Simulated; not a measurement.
Spin states of H2Sn ([SnH2]). Each multiplicity (1, 3) was relaxed separately from this start (or a copy with other small noise):

```xyz
3

Sn     0.0258     0.6844    -0.0009
H     -1.4364    -0.3217    -0.0001
H      1.4107    -0.3626     0.0011
```

Charge 0. Energies are electronic, without zero-point terms. Only these multiplicities were tried. The multiplicity alone is fixed; the spatial state is the one that the search reached.

### Question
Give the order of the spin states from r2SCANh/def2-TZVP with def2 ECPs (unrestricted).

### Answer
Singlet < triplet. The singlet lies lowest; the triplet follows 22.5 kcal/mol above it.

```tsv
state	ΔE (kcal/mol)	<S²>	point group	bonding	Hessian
singlet	0.0	0.00	C2v	same bonds	minimum
triplet	22.5	2.00	C2v	same bonds	minimum
```

- singlet: Distances (Å): Sn1–H2 1.768, Sn1–H3 1.768; angles (°): H2–Sn1–H3 90.2.
- triplet: Bond lengths (Å): Sn1–H2 1.710, Sn1–H3 1.710; angles (°): H2–Sn1–H3 119.4.

Spin–orbit coupling is left out, which matters for heavy atoms.
